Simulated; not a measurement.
One geometry of C₂H₃CuFN⁺, that is Cu(NCMe)F with one electron fewer, several levels of theory.

```yaml
crystal:
  periodic: [false, false, false]
  atoms:
    - {symbol: Cu, position_ang: [-0.007745, 0.011131, -2.726837]}
    - {symbol: N, position_ang: [-0.004611, 0.003500, -0.939577]}
    - {symbol: C, position_ang: [-0.000277, -0.001364, 0.235092]}
    - {symbol: C, position_ang: [0.004621, -0.006901, 1.685176]}
    - {symbol: H, position_ang: [0.268476, 0.997029, 2.076408]}
    - {symbol: H, position_ang: [0.745370, -0.738405, 2.068248]}
    - {symbol: H, position_ang: [-0.996021, -0.283728, 2.075864]}
    - {symbol: F, position_ang: [-0.009821, 0.018739, -4.474374]}
basis:
  gaussian: {orbitals: def2-TZVP, initial_orbitals: start.molden}
total_charge: 1
magnetization: {spin_polarized: true, initial_magnetization: 1}
hamiltonian: {xc: pbe, dispersion: d4}
scf: {omitted_lower_state_checks: [starts]}
output: {orbitals: {seedname: orbitals}}
```

The file start.molden holds the orbitals of an earlier run on this structure, at another level or in another basis.

```sh
$ dft run in.yaml --threads 4 --pin off --events-out ev --progress --plain --max-ram 3916MiB
```

Output, abridged:

```
Functional definition: PBE
1256 factors; their error is unknown
mean field evaluation 1: about -50951.6208 eV, gradient 8.3e0 eV
mean field evaluation 2: about -50951.9065 eV, gradient 5.7e-1 eV
mean field evaluation 4: about -50951.8596 eV, gradient 2.4e-1 eV
mean field evaluation 8: about -50951.8964 eV, gradient 8.9e-1 eV
mean field evaluation 16: about -50951.9004 eV, gradient 1.8e-5 eV
mean field evaluation 32: about -50951.9004 eV, gradient 6.0e-4 eV
mean field -50951.90041413 eV, -1872.4478037807 hartree, gradient 1.6e-6 eV, S^2 0.751084; 0 other end points of the search recorded, 0 dependent functions left out
reference -50951.90047305 eV, -1872.4478059460 hartree; 30, 29 occupied and 157, 158 virtual orbitals, 1256 factors
Total energy: -50952.01821551 eV, -1872.4521329016 hartree
Checks for a lower state left out: starts
```

Hardware: 4 threads of Arm Neoverse V2 on a shared host. Wall time 23 s.

First input, but with `hamiltonian: {xc: pbe0, dispersion: d4}` (abridged; 10 s):

```
Functional definition: PBE0
mean field -50951.92346800 eV, -1872.4486509948 hartree, gradient 9.8e-6 eV, S^2 0.751859
Total energy: -50952.02283846 eV, -1872.4523027919 hartree
Checks for a lower state left out: starts
```

First input, but with `hamiltonian: {xc: r2scan, dispersion: d4}` (abridged; 15 s):

```
Functional definition: r2SCAN
mean field evaluation 16: about -50962.1057 eV, gradient 1.7e-5 eV
mean field -50962.10565419 eV, -1872.8228394354 hartree, gradient 6.5e-6 eV, S^2 0.751274
Total energy: -50962.13483315 eV, -1872.8239117426 hartree
Checks for a lower state left out: starts
```

Geometry: PBE-D4/def2-SVP, that of the neutral singlet.
